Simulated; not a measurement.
`O[SiH]1C[CH2][Zn]1`, relaxed with RKS PBE0-D4/def2-TZVP in the Gaussian-basis code of the program from a GFN2-xTB geometry. The force threshold is 0.005 eV/Å; the program also tests the step.

Charge 0, multiplicity 1.

Start:

```xyz
11

O     0.734    1.609    0.952
Si    0.632   -0.007    1.327
C    -0.555   -0.735   -0.107
C    -0.025   -0.402   -1.445
Zn    1.954    0.055   -0.690
H     0.078    2.224    1.283
H    -0.165   -0.003    2.593
H    -1.507   -0.249    0.087
H    -0.688   -1.805    0.029
H    -0.421    0.520   -1.860
H    -0.037   -1.207   -2.170
```

| step | energy (eV) | largest force (eV/Å) | largest move (Å) |
| --- | --- | --- | --- |
| 1 | -60502.7509 | 0.868 | 0.000 |
| 2 | -60502.9564 | 0.438 | 0.171 |
| 3 | -60503.0994 | 0.656 | 0.195 |
| 4 | -60503.1732 | 0.609 | 0.196 |
| 5 (rejected) | -60503.1662 | 1.373 | 0.200 |
| 6 | -60503.2320 | 0.144 | 0.099 |
| 7 | -60503.2469 | 0.169 | 0.100 |
| 8 | -60503.2609 | 0.228 | 0.147 |
| 9 | -60503.2654 | 0.543 | 0.155 |
| 10 | -60503.2737 | 0.255 | 0.030 |
| 11 (rejected) | -60503.2691 | 0.350 | 0.198 |
| 13 | -60503.2826 | 0.112 | 0.065 |
| 15 (rejected) | -60503.2850 | 0.169 | 0.029 |
| 17 | -60503.2907 | 0.068 | 0.098 |
| 19 | -60503.2944 | 0.128 | 0.019 |
| 21 (rejected) | -60503.2900 | 0.417 | 0.196 |
| 23 | -60503.2990 | 0.020 | 0.021 |
| 25 (rejected) | -60503.2969 | 0.280 | 0.147 |
| 27 | -60503.3021 | 0.015 | 0.036 |
| 29 | -60503.3027 | 0.025 | 0.014 |
| 30 | -60503.3028 | 0.003 | 0.004 |

End:

```xyz
11

O     0.057    1.895    1.633
Si    0.603    0.450    1.034
C    -0.595   -0.261   -0.341
C     0.100   -0.797   -1.586
Zn    1.856    0.045   -0.966
H    -0.118    1.933    2.574
H     0.672   -0.496    2.200
H    -1.254    0.581   -0.579
H    -1.192   -1.030    0.164
H    -0.312   -0.437   -2.525
H     0.182   -1.883   -1.610
```

It took 2.1 min on 4 threads of an AMD EPYC 7B13 on a shared host, with 0.75 GiB of host memory at the peak.
